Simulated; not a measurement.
The gradient vanishes at this geometry of ZrH4 (point group Td).

```xyz
5

Zr     0.0000     0.0000     0.0002
H      0.0001     0.0000     1.8520
H      1.7458     0.0000    -0.6173
H     -0.8729     1.5118    -0.6174
H     -0.8729    -1.5118    -0.6174
```
Charge 0, spin multiplicity 1.

Task: Minimum or saddle, according to PBE-D3(BJ)/def2-TZVP with def2 ECPs, restricted?

Result: Minimum. Modes (cm⁻¹): 529, 529, 529, 625, 625, 1646, 1647, 1647, 1702. The finite-difference Hessian keeps the D3 coordination weights fixed.
